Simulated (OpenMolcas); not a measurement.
Pa3+: moving or changing the point charges

Pa3+ among 6 point charges of -1.5 e arranged as an octahedron (Oh), 2.5 Å from the ion.
```
   2.5000    0.0000    0.0000  -1.50
   0.0000    2.5000    0.0000  -1.50
  -2.5000    0.0000    0.0000  -1.50
   0.0000   -2.5000    0.0000  -1.50
   0.0000    0.0000    2.5000  -1.50
   0.0000    0.0000   -2.5000  -1.50
```

- Program: OpenMolcas
- Method: CASSCF
- Basis: ANO-RCC-VDZP [8s7p5d3f1g]
- Scalar Hamiltonian: DKH2, point nucleus
- Active space: 2 electrons in 7 orbitals (5f)
- State averaging: 2S+1 = 3 even, 21 roots; 2S+1 = 1 even, 28 roots kept (CI in the orbitals of an earlier block)
- Spin-orbit coupling: RASSI with atomic mean-field integrals over the reference wave functions

Runs around this geometry, states (labels of O, the rotations of Oh). Energies in cm-1 above the lowest state or level, χT in cm3 K/mol; under a threefold ground state the first gap can be a small split of the lowest multiplet, not the spin-orbit step.

| R (Å) | Ground state | First state of that spin | First gap with spin-orbit (degeneracies) | Width of lowest J | χT at 300 K |
| --- | --- | --- | --- | --- | --- |
| 2.5 | 3T1 | 3T2 709.0 | 535.6 (1, 3) | 1763 | 1.087 |
| 2.62 | 3T1 | 3T2 566.9 | 427.0 (1, 3) | 1422 | 1.237 |
| 2.88 | 3T1 | 3T2 354.0 | 267.4 (1, 3) | 909 | 1.452 |

Taking the width of the lowest J multiplet as R^-n, n = -ln(909 / 1763) / ln(2.88 / 2.5) = 4.7 between the shortest and longest distance.

This is an electrostatic model: the charges have no orbitals. No measured value stands beside these numbers.

Time and hardware: 3 timed runs behind this took 6 to 18 s of wall time each, on one thread of various AMD EPYC, Arm Neoverse and Intel Xeon processors. Launch command: `OMP_NUM_THREADS=1 MOLCAS_MEM=2252 MOLCAS_PROJECT=a pymolcas a.inp > a.log`. The hosts were shared, so the times are rough.
